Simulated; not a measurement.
Te V, configuration [Kr] 4d10 5s1.5 5p0.5 (fractional occupations, a model configuration).

Method: Dirac Kohn-Sham, OLYP, spin-unpolarised, spherical densities, finite nucleus; open shells fill j = l - 1/2 first; Fermi nuclear charge, rms radius 4.7423 fm; computed with a radial shooting solver on a logarithmic mesh with Libxc functionals.

Energy parts (eV):
total: -184920.534
kinetic: 195555.977
electron-nucleus: -447072.098
Hartree: 71427.406
exchange-correlation: -4831.819

Orbitals (lengths in bohr, moments of r in powers of bohr; r(90%) holds 90 % of the orbital's charge):
orbital,occ.,eigenvalue (eV),<1/r>,r(90%),<r^2>,<r^4>
1s1/2,2,-31646.84,55.56,0.0500,0.001048,2.873e-06
2s1/2,2,-4893.393,12.94,0.185,0.01688,0.0004914
2p1/2,2,-4588.283,12.92,0.165,0.01250,0.0003147
2p3/2,4,-4313.851,11.96,0.173,0.01379,0.0003750
3s1/2,2,-1010.102,4.605,0.473,0.1184,0.02137
3p1/2,2,-884.6297,4.516,0.469,0.1132,0.02048
3p3/2,4,-833.3960,4.278,0.485,0.1214,0.02346
3d3/2,4,-612.2597,4.132,0.463,0.1027,0.01935
3d5/2,6,-601.5227,4.070,0.468,0.1051,0.02020
4s1/2,2,-208.6453,1.837,1.10,0.6588,0.6398
4p1/2,2,-165.4338,1.726,1.17,0.7283,0.8080
4p3/2,4,-155.6745,1.650,1.21,0.7801,0.9272
4d3/2,4,-86.4703,1.398,1.44,1.051,1.871
4d5/2,6,-84.9653,1.379,1.46,1.076,1.959
5s1/2,1.5,-53.1566,0.7042,2.67,3.898,22.05
5p1/2,0.5,-42.3220,0.6188,3.04,4.972,36.42
5p3/2,0,-40.9432,0.5968,3.14,5.291,41.07

The highest occupied level is 5p1/2 at -42.322 eV. Summed over all electrons, <r^2> = 26.99 bohr^2, which gives a Langevin (diamagnetic) susceptibility term of -21.4 x 10^-6 cm^3/mol. The density falls to 0.001 e/bohr^3 at r = 3.33 bohr. The electron density at the nucleus is 2.279e+05 e/bohr^3.

Timing: the calculation behind this took 0.11 s of wall time on one thread of Arm Neoverse V2. The host was shared with other jobs.
